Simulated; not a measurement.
The polonium ion Po8+, configuration [Xe] 4f14 5d8 (the NIST ground configuration).

Calculated with a radial shooting solver on a logarithmic mesh with Libxc functionals: Dirac Kohn-Sham, LDA (Slater exchange, Perdew-Wang correlation), spin-unpolarised, spherical densities, finite nucleus; open shells are shared between the two j in proportion to 2j + 1; Fermi nuclear charge, rms radius 5.5628 fm.

Energy parts (eV):
part                       energy
total                  -604410.37
kinetic                 709038.37
electron-nucleus      -1525820.24
Hartree                 223015.16
exchange-correlation    -10643.66

Orbitals (lengths in bohr, moments of r in powers of bohr; r(max) is where P^2 peaks):
[
 {"orbital": "1s1/2", "occ.": "2", "eigenvalue (eV)": "-93079.57", "r(max)": "0.009488", "<r^2>": "0.0003362", "small-component weight": "1.03e-01"},
 {"orbital": "2s1/2", "occ.": "2", "eigenvalue (eV)": "-16881.60", "r(max)": "0.05552", "<r^2>": "0.005025", "small-component weight": "2.39e-02"},
 {"orbital": "2p1/2", "occ.": "2", "eigenvalue (eV)": "-16245.36", "r(max)": "0.04041", "<r^2>": "0.003519", "small-component weight": "2.40e-02"},
 {"orbital": "2p3/2", "occ.": "4", "eigenvalue (eV)": "-13791.75", "r(max)": "0.04837", "<r^2>": "0.004696", "small-component weight": "2.10e-02"},
 {"orbital": "3s1/2", "occ.": "2", "eigenvalue (eV)": "-4183.105", "r(max)": "0.1563", "<r^2>": "0.03254", "small-component weight": "8.07e-03"},
 {"orbital": "3p1/2", "occ.": "2", "eigenvalue (eV)": "-3892.472", "r(max)": "0.1453", "<r^2>": "0.02947", "small-component weight": "8.03e-03"},
 {"orbital": "3p3/2", "occ.": "4", "eigenvalue (eV)": "-3341.272", "r(max)": "0.1613", "<r^2>": "0.03575", "small-component weight": "7.14e-03"},
 {"orbital": "3d3/2", "occ.": "4", "eigenvalue (eV)": "-2861.431", "r(max)": "0.1249", "<r^2>": "0.02716", "small-component weight": "7.04e-03"},
 {"orbital": "3d5/2", "occ.": "6", "eigenvalue (eV)": "-2744.906", "r(max)": "0.1293", "<r^2>": "0.02886", "small-component weight": "6.80e-03"},
 {"orbital": "4s1/2", "occ.": "2", "eigenvalue (eV)": "-1059.287", "r(max)": "0.3502", "<r^2>": "0.1548", "small-component weight": "2.82e-03"},
 {"orbital": "4p1/2", "occ.": "2", "eigenvalue (eV)": "-931.9474", "r(max)": "0.3471", "<r^2>": "0.1563", "small-component weight": "2.73e-03"},
 {"orbital": "4p3/2", "occ.": "4", "eigenvalue (eV)": "-794.8268", "r(max)": "0.3795", "<r^2>": "0.1868", "small-component weight": "2.38e-03"},
 {"orbital": "4d3/2", "occ.": "4", "eigenvalue (eV)": "-586.7169", "r(max)": "0.3696", "<r^2>": "0.1920", "small-component weight": "2.18e-03"},
 {"orbital": "4d5/2", "occ.": "6", "eigenvalue (eV)": "-561.0997", "r(max)": "0.3793", "<r^2>": "0.2023", "small-component weight": "2.09e-03"},
 {"orbital": "4f5/2", "occ.": "6", "eigenvalue (eV)": "-290.0255", "r(max)": "0.3317", "<r^2>": "0.2146", "small-component weight": "1.74e-03"},
 {"orbital": "4f7/2", "occ.": "8", "eigenvalue (eV)": "-284.0139", "r(max)": "0.3361", "<r^2>": "0.2205", "small-component weight": "1.70e-03"},
 {"orbital": "5s1/2", "occ.": "2", "eigenvalue (eV)": "-282.5431", "r(max)": "0.7509", "<r^2>": "0.7192", "small-component weight": "8.12e-04"},
 {"orbital": "5p1/2", "occ.": "2", "eigenvalue (eV)": "-236.8903", "r(max)": "0.7817", "<r^2>": "0.8036", "small-component weight": "7.29e-04"},
 {"orbital": "5p3/2", "occ.": "4", "eigenvalue (eV)": "-208.3764", "r(max)": "0.8547", "<r^2>": "0.9613", "small-component weight": "6.25e-04"},
 {"orbital": "5d3/2", "occ.": "3.2", "eigenvalue (eV)": "-141.7916", "r(max)": "0.9577", "<r^2>": "1.301", "small-component weight": "4.64e-04"},
 {"orbital": "5d5/2", "occ.": "4.8", "eigenvalue (eV)": "-137.7243", "r(max)": "0.9831", "<r^2>": "1.368", "small-component weight": "4.43e-04"},
 {"orbital": "6s1/2", "occ.": "0", "eigenvalue (eV)": "-107.8917", "r(max)": "1.592", "<r^2>": "3.076", "small-component weight": "2.35e-04"},
 {"orbital": "6p1/2", "occ.": "0", "eigenvalue (eV)": "-93.2278", "r(max)": "1.719", "<r^2>": "3.607", "small-component weight": "2.07e-04"},
 {"orbital": "6p3/2", "occ.": "0", "eigenvalue (eV)": "-86.3766", "r(max)": "1.855", "<r^2>": "4.141", "small-component weight": "1.88e-04"}
]

The highest occupied level is 5d5/2 at -137.72 eV. For comparison, the ionisation energy in NIST's Atomic Spectra Database is 146 eV (theoretical). In exact Kohn-Sham theory the highest level is minus the ionisation energy; the functional's error, spin-orbit coupling or QED terms that a run lacks, the filling of open shells and the uncertainty of a tabulated value can all part the two. The density falls to 0.001 e/bohr^3 at r = 2.51 bohr. Summed over all electrons, <r^2> = 24.61 bohr^2, which gives a Langevin (diamagnetic) susceptibility term of -19.5 x 10^-6 cm^3/mol.

Beside tabulated values, note that spin-unpolarised runs miss the spin-polarisation part of the exchange energy of open shells.

Time and hardware: the run behind this needed 0.17 s on one thread (processor not recorded).
